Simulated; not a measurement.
Question: These are the eigenvalues of the occupied orbitals of an atom or ion with whole-number occupations (hartree). Calculated with a radial shooting solver on a logarithmic mesh with Libxc functionals: scalar-relativistic Kohn-Sham, XLYP, spin-polarised, spherical densities, finite nucleus; Fermi nuclear charge, rms radius of each element as measured or else 0.836 A^(1/3) + 0.57 fm.

| orbital | eigenvalue |
|---|---|
| 1s up | -6890.776 |
| 1s down | -6890.775 |
| 2s up | -1396.341 |
| 2s down | -1396.339 |
| 2p up | -1056.179 |
| 2p down | -1056.178 |
| 3s up | -373.1170 |
| 3s down | -373.1161 |
| 3p up | -282.2432 |
| 3p down | -282.2423 |
| 3d up | -225.9284 |
| 3d down | -225.9271 |
| 4s up | -105.8452 |
| 4s down | -105.8436 |
| 4p up | -76.43195 |
| 4p down | -76.43040 |
| 4d up | -55.00192 |
| 4d down | -55.00014 |
| 4f up | -34.95006 |
| 4f down | -34.94836 |
| 5s up | -27.07997 |
| 5s down | -27.07656 |
| 5p up | -17.32266 |
| 5p down | -17.31947 |
| 5d up | -9.56425 |
| 5d down | -9.56074 |
| 6s up | -4.77566 |
| 6s down | -4.76472 |
| 5f up | -2.46489 |
| 5f down | -2.45908 |
| 6p up | -2.21099 |
| 6p down | -2.19096 |
| 7s up | -0.40809 |
| 6d up | -0.36308 |
| 6d down | -0.32851 |
| 7p up | -0.08337 |

Which element is it, and in what charge state? The configuration may be excited. Open shells, if any, are filled with parallel spins first.

Answer: Z = 111, roentgenium, charge 0: Rg in [Rn] 5f14 6d9 7s1 7p1. The list shows which subshells hold electrons but not how many an open one holds; the 1s level, -6890.8 hartree, gives Z - s = 117.4 by -(Z - s)^2/2, which with screening and relativity narrows Z to a few neighbours, and the depths of the outer levels then fix element, charge and occupations together.

The run behind this took 0.39 s of wall time on one thread (processor not recorded).
